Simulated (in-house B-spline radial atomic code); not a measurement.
Radial electron density of Md7+, [Rn] 5f8. Level of theory: scalar-relativistic (X2C) r2SCAN, spin-polarised, spherical fractional occupations, Fermi nucleus of rms radius 5.89206 fm; calculated with a radial B-spline atomic code at the basis-set limit.

One-electron X2C: radii and densities carry no picture-change correction, so inner-shell <1/r> comes out high (for 1s by about 2 % at Z = 33, 5 % at 54, 10 % at 75, 30 % at 118) and <r> low.

Columns: r (bohr), 4πr²n(r) (electrons per bohr), bar.

```
0.000198    11.65 ###
0.000245    14.96 ###
0.000304    19.06 ####
0.000377    24.07 #####
0.000468     30.2 ######
 0.00058    37.57 ########
0.000719    46.41 ##########
0.000891    56.84 ############
  0.0011    68.76 ###############
 0.00137    82.89 ##################
  0.0017    98.28 #####################
 0.00211    114.6 #########################
 0.00261    130.8 ############################
 0.00324      146 ###############################
 0.00401      158 ##################################
 0.00497    165.2 ####################################
 0.00616    165.9 ####################################
 0.00764    159.6 ##################################
 0.00947    148.1 ################################
  0.0117      136 #############################
  0.0146    130.1 ############################
  0.0181    137.7 ##############################
  0.0224    159.7 ##################################
  0.0277    187.5 ########################################
  0.0344    204.6 ############################################
  0.0426      197 ##########################################
  0.0529    172.3 #####################################
  0.0655    159.8 ##################################
  0.0812    177.5 ######################################
   0.101    199.7 ###########################################
   0.125    183.1 #######################################
   0.155    140.6 ##############################
   0.192    129.6 ############################
   0.238    148.7 ################################
   0.295    135.5 #############################
   0.366     86.6 ###################
   0.453    56.86 ############
   0.562    53.37 ###########
   0.697    45.96 ##########
   0.864    31.56 #######
    1.07    20.91 ####
    1.33    13.09 ###
    1.65    6.177 #
    2.04    1.863 
    2.53   0.3044 
    3.14   0.0239 
    3.89 0.0007998 
    4.82 9.469e-06
```

On this grid the curve has 4 maxima, near 0.00616, 0.0344, 0.101, 0.238 bohr.

The 5f up radial function P(r) = rR(r), positive near the nucleus:

| r (bohr) | P |
| --- | --- |
| 0.0146 | 0.001132 |
| 0.0224 | 0.004849 |
| 0.0344 | 0.01924 |
| 0.0529 | 0.06775 |
| 0.0812 | 0.1973 |
| 0.125 | 0.4374 |
| 0.192 | 0.6284 |
| 0.295 | 0.3603 |
| 0.453 | -0.4771 |
| 0.697 | -1.127 |
| 1.07 | -0.9389 |
| 1.65 | -0.3821 |
| 2.53 | -0.06613 |
| 3.89 | -0.003017 |

Timing: the calculation behind this took 0.51 s (wall time) on one thread (processor not recorded).
